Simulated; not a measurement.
Calculated with an electronic-structure code (gas phase, PBE0-D4/def2-TZVP geometries, no zero-point term in ΔE). CBS: MP2 limit from def2 TZ/QZ plus the TZ coupled-cluster correction, frozen cores. This one scheme is used for every species. Functionals use def2-TZVPP. Triplets are unrestricted, without spin–orbit coupling. One conformer a species, not always the lowest.

`O[SiH2]C[Si](O)(Cl)Cl` → `[CH2]` (triplet) + `O[SiH2][Si](O)(Cl)Cl`  (formal loss of a carbene)

`O[SiH2]C[Si](O)(Cl)Cl`:

```xyz
13

O     0.644    2.154   -0.322
Si   -0.836    1.504   -0.038
C    -0.871   -0.297   -0.588
Si    0.382   -1.352    0.236
O     1.789   -0.511    0.258
Cl   -0.174   -1.797    2.154
Cl    0.688   -3.137   -0.719
H     1.384    1.581   -0.094
H    -1.212    1.556    1.401
H    -1.809    2.294   -0.829
H    -1.863   -0.720   -0.398
H    -0.694   -0.333   -1.668
H     2.572   -0.941    0.608
```

`[CH2]` (triplet):

Z-matrix (Å, degrees):
```
C
H 1 1.079
H 1 1.079 2 134.9
```

`O[SiH2][Si](O)(Cl)Cl`:

```xyz
10

O    -1.080    1.361   -1.472
Si   -1.266    0.554   -0.048
Si    0.769   -0.377    0.639
O     1.370   -1.199   -0.637
Cl    2.130    1.039    1.242
Cl    0.498   -1.638    2.241
H    -0.674    0.886   -2.199
H    -1.729    1.545    0.950
H    -2.250   -0.559   -0.149
H     2.233   -1.613   -0.567
```

Is it downhill or uphill in electronic energy at CCSD(T)/CBS, and by how much? (An estimate is asked.)

Computed: Uphill: ΔE = +522.1 kJ/mol.

What do these levels give: r2SCAN-D4, ωB97X-V, PBE, r2SCAN, MP2/def2-TZVPP, SCS-MP2/def2-QZVPP? (An estimate is asked.)

Computed: r2SCAN-D4 498.0, ωB97X-V 528.9, PBE 502.4, r2SCAN 495.1, MP2/def2-TZVPP 532.7, SCS-MP2/def2-QZVPP 533.9 kJ/mol.

Largest T1 diagnostic among the species: 0.011.

The D4 term adds +16.3 kJ/mol with B3LYP and +8.9 kJ/mol with PBE0; it sums over pairs of atoms, weighted by their polarisabilities, and B3LYP, whose exchange is more repulsive, gets the larger term. In def2-TZVPP, CCSD(T) changes the Hartree–Fock value by +144.6 kJ/mol (the triples alone add +12.1 kJ/mol) and MP2 changes it by +165.1 kJ/mol.

B3LYP here is the variant with VWN-RPA as its local correlation; programs differ in this.

Wall times of runs on species here (3 to 13 atoms): PBE0-D4/def2-TZVP vibrational analysis, 1.9 s on 2 threads; wB97X-V/def2-TZVPP single point (3 runs), 0.96 to 4.3 s each on 2 threads, plus one NVIDIA H100 GPU for 2 of the runs; MP2/def2-QZVPP single point (2 runs), 3 to 7.5 s each on one NVIDIA H100 GPU, with 2 threads; PBE0-D4/def2-TZVP relaxation (3 runs), 2.4 to 48 s each on 2 threads, plus one NVIDIA H100 GPU for 2 of the runs. The processor was AMD EPYC 7R13. The hosts and some GPUs were shared with other jobs. The program was a development build.
